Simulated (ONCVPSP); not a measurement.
Plane-wave convergence, ONCV potential for astatine (At)

- Element: At (Z = 85)
- Generator: ONCVPSP 4.0.1
- Type: optimised norm-conserving Vanderbilt (ONCV)
- Functional: PBE
- Relativity: scalar-relativistic
- Frozen core: [Kr] 4d10 4f14
- Valence charge: 25
- Reference configuration: 5s2 5p6 5d10 6s2 6p4.75 (charge +0.25)
- Partial waves: 5s+6s: rc 1.35 bohr, ncon 4, nbas 8, qcut 10.1 1/bohr, 3 projectors, debl 0.4 Ha; 5p+6p: rc 1.45 bohr, ncon 4, nbas 8, qcut 10.4 1/bohr, 2 projectors; 5d: rc 1.35 bohr, ncon 3, nbas 8, qcut 9.6 1/bohr, local
- Local potential: the d channel
- Core correction: polynomial model core, fcfact 0.25

In the s channel the program set the typed energies aside and used -6.933, -0.786, 0.250 Ha.

Problem. For each optimised wave give the share of its norm inside rc, the residual kinetic energy above qcut (Ha) and the cutoffs (Ha) for errors of 10, 1, 0.1 and 0.01 mHa per electron.

Solution.

```csv
wave,norm inside rc,residual KE,10 mHa,1 mHa,0.1 mHa,0.01 mHa
5s,0.976,9.3e-07,29.4,36.7,42.2,46.6
6s,0.150,4.4e-06,29.2,37.6,44.0,49.1
s projector 3,0.049,1.9e-06,25.1,34.8,42.0,47.5
5p,0.956,2.0e-07,16.5,32.0,40.5,46.0
6p,0.072,6.4e-07,14.2,29.9,40.6,47.2
5d,0.751,3.1e-07,25.0,30.8,35.8,39.9
```

The occupied waves need 38 Ha and 44 Ha for 1 and 0.1 mHa.

Run time: the ONCVPSP run behind this took 5.7 s of wall time on one thread (processor not recorded).
